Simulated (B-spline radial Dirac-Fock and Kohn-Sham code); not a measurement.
**Relativistic shifts of the levels of No⁹⁶⁺**

System: the No⁹⁶⁺ ion, [He] 2s2 2p2.

Both columns are ΔSCF binding energies of the configuration average from an atomic code on a B-spline grid: non-relativistic Hartree-Fock with a point nucleus, and Dirac-Fock with a finite nucleus and the Coulomb interaction alone, averaged over the two j levels with weights 2j+1.

```
shell  Hartree-Fock (eV)  Dirac-Fock (eV)  shift (eV)  shift (%)
   1s           137461.2         163862.4   +26401.20     +19.21
   2s            33079.2          41211.1    +8131.85     +24.58
   2p            32822.6          36130.0    +3307.44     +10.08
```

Relativity binds 1s, 2s, 2p more strongly, among those listed most of all 2s in relative terms.

Values without a named source are computed, but for edge energies of neutral atoms, which are taken from tables.
